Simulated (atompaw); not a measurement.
Pseudopotential generation for chromium: PAW (atompaw), PBE, scalar-relativistic.

atompaw 4.2.0.5 input, output lines left out:

```
Cr 24
GGA-PBE scalarrelativistic loggrid 1500 logderivrange -7 5 301
4 4 3 0 0 0
4 0 1
4 1 0
3 2 5
0 0 0
c
c
v
v
c
v
v
v
2
1.85 1.55 1.65 1.30
n
n
y
0.55
n
custom polynom2 7 10 vanderbiltortho besselshape
3 -0.5 troulliermartins
1.55
1.75
1.00
1.85
1.85
1.45
```

All-electron outer shells of the reference configuration (PBE, scalar-relativistic, ld1.x):

```json
{"shell": "2s", "level (eV)": "-667.15", "outermost node (bohr)": "0.09", "outermost maximum (bohr)": "0.24"}
{"shell": "2p", "level (eV)": "-560.70", "outermost node (bohr)": "–", "outermost maximum (bohr)": "0.20"}
{"shell": "3s", "level (eV)": "-73.99", "outermost node (bohr)": "0.36", "outermost maximum (bohr)": "0.78"}
{"shell": "3p", "level (eV)": "-45.44", "outermost node (bohr)": "0.33", "outermost maximum (bohr)": "0.80"}
{"shell": "4s", "level (eV)": "-4.01", "outermost node (bohr)": "1.12", "outermost maximum (bohr)": "2.74"}
{"shell": "3d", "level (eV)": "-2.91", "outermost node (bohr)": "–", "outermost maximum (bohr)": "0.84"}
{"shell": "4p", "level (eV)": "-0.99", "outermost node (bohr)": "1.25", "outermost maximum (bohr)": "3.94"}
```

(1) What does a ghost test show?

(2) Is the overlap operator S = 1 + Σ q|β⟩⟨β| positive definite (Bessel basis up to 400 Ry)?

Answers

(1) No extra level below or beside the all-electron valence levels (s, p, d, f tested). The logarithmic derivative shows an extra or strongly shifted pseudo pole above the reference energy (p near 0.54 Ry).

(2) Yes: its lowest eigenvalue is 0.55 (p channel).

The atompaw run behind this needed 7.7 s of wall time on one thread (processor not recorded).
